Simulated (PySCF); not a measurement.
Trends in electronic spectra. Method: TDDFT wB97X-D/def2-SVPD, vertical, gas phase, core orbitals frozen in the response (PySCF). Geometries: PBE0-D3(BJ)/def2-SVP; one conformer of each isolated species. Triplets are in the Tamm–Dancoff approximation. Ions are computed without counter-ions or solvent.

Problem. Rank by computed lowest singlet excitation energy, lowest first.
A. `F[C@]12CC[C@H](C1)C2`
B. `[H][Al]([H])([H])<-[PH3]`
C. `[H]B([H])([H])<-S`
D. `C[PH+]1CCC(=O)CC1`
E. `[H]/N=C/C(=C)C=C`
F. `C(/C=C\C(C)=C)F`

Solution. D (4.24 eV), E (4.64 eV), F (5.62 eV), B (6.74 eV), C (6.97 eV), A (8.74 eV).

```tsv
SMILES	S1 (eV)	gap (eV)	T1 (eV)	LUMO (eV)	α (au)	S1 mainly
C[PH+]1CCC(=O)CC1	4.24	10.13	3.67	-3.02	86.9	H→L (81%)
[H]/N=C/C(=C)C=C	4.64	8.77	2.89	0.11	72.6	H-1→L (84%)
C=C(C)/C=C\CF	5.62	9.20	3.19	0.75	79.5	H→L (98%)
[H][Al]([H])([H])<-[PH3]	6.74	11.06	6.40	1.36	64.3	H-1/H→L (≥62%)
[H]B([H])([H])<-S	6.97	11.36	6.49	1.10	42.8	H→L+1 (77%)
F[C@]12CC[C@H](C1)C2	8.74	12.75	8.62	2.34	65.3	H-1→L (87%)
```

H and L stand for HOMO and LUMO. A slash joins orbitals within 0.01 eV of each other, whose weights are summed (≥ marks a lower bound).

Cost: 6 timed runs behind this (TDDFT wB97X-D/def2-SVPD; inputs of 7 to 20 atoms) took 3.1 s to 6.2 min of wall time each (median 93 s), on one thread of Arm Neoverse N1 or Arm Neoverse V1 (where recorded). Some hosts were shared, so the times are rough.
